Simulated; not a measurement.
AlMe3 (C3H9Al), relaxed as a singlet with RKS B3LYP-D4/def2-SVP, starting from the GFN2-xTB geometry. Force threshold 0.02 eV/Å.

Start:

Cartesian coordinates in Å:
```
Al 0.0038 0.0063 -0.0033
C -1.8390 0.7179 -0.2830
C 1.2976 -0.0651 -1.5207
C 0.5444 -0.6484 1.8020
H -2.4125 0.7424 0.6502
H -2.4182 0.1140 -0.9902
H -1.8460 1.7361 -0.6853
H 1.5850 -1.0907 -1.7765
H 2.2324 0.4617 -1.3010
H 0.8901 0.3824 -2.4339
H 1.5901 -0.9726 1.8310
H -0.0575 -1.5013 2.1336
H 0.4299 0.1172 2.5771
```

```csv
step,energy (eV),largest force component (eV/Å),SCF passes
1,-9851.9699,0.562,21
2,-9852.0056,0.223,23
3,-9852.0085,0.101,24
4,-9852.0092,0.008,20
```

Force components are those of the run's own axes.

End:

```xyz
13

Al    0.003    0.009    0.002
C    -1.816    0.706   -0.264
C     1.263   -0.054   -1.507
C     0.556   -0.644    1.773
H    -2.420    0.734    0.657
H    -2.367    0.094   -1.002
H    -1.794    1.730   -0.682
H     1.556   -1.097   -1.729
H     2.203    0.475   -1.264
H     0.866    0.382   -2.438
H     1.604   -0.983    1.816
H    -0.080   -1.489    2.096
H     0.426    0.139    2.543
```

By distances, no bond broke or formed. The bond that changes most is Al1–C3, from 2.00 to 1.97 Å (atoms count from 1).

No frequencies were taken in this run, so the end may be a saddle point.

Hardware: 2 threads of Intel Xeon Platinum 8375C on a shared host. Wall time 16 s.
